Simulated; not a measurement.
All-electron atom: neutral thorium in [Rn] 7s2 7p2 (not the ground configuration). All-electron calculation, scalar-relativistic Kohn-Sham, PBE, spin-polarised, spherical densities, finite nucleus; open shells are filled with parallel spins first (spin-orbit coupling, left out, can overturn this in heavy ions); Fermi nuclear charge, rms radius 5.7848 fm. Program: a radial shooting solver on a logarithmic mesh with Libxc functionals.

Radial electron density D(r) = 4 pi r^2 rho(r):

r (bohr)   D(r) (e/bohr)   spin D(r)
0.0005596          8.815  -0.0000250
0.0007769          13.96  -0.0000391
0.001078           21.73  -0.0000596
0.001485           32.73  -0.0000866
0.002062           48.33   -0.000120
0.002862           68.47   -0.000149
0.003973           91.64   -0.000145
0.005471           113.1  -0.0000476
0.007595           127.2    0.000277
0.01054            127.4     0.00103
0.01464            117.2     0.00243
0.02016            115.4     0.00426
0.02798            140.0     0.00550
0.03884            172.3     0.00401
0.05392            165.2    0.000268
0.07426            139.1     0.00148
0.1031             158.7     0.00920
0.1431             156.6     0.00462
0.1986             104.2     0.00241
0.2736             115.7      0.0193
0.3798             97.42    0.000687
0.5272             46.24      0.0280
0.7318             34.70      0.0274
1.016              19.60     0.00843
1.399              10.23       0.122
1.942              5.414      0.0252
2.696              1.957      0.0645
3.743              1.294       0.488
5.154             0.7600       0.502
7.155             0.1857       0.157
9.932            0.01885      0.0180
13.79          0.0005875    0.000583

D(r) has 4 maxima, at r = 0.00898, 0.0438, 0.122, 0.304 bohr, and minima at 0.0179, 0.0773, 0.215 bohr, inside which lie 1.85, 10.88, 30.00 electrons.

Cost: the calculation behind this took 0.35 s (wall time) on one thread (processor not recorded).
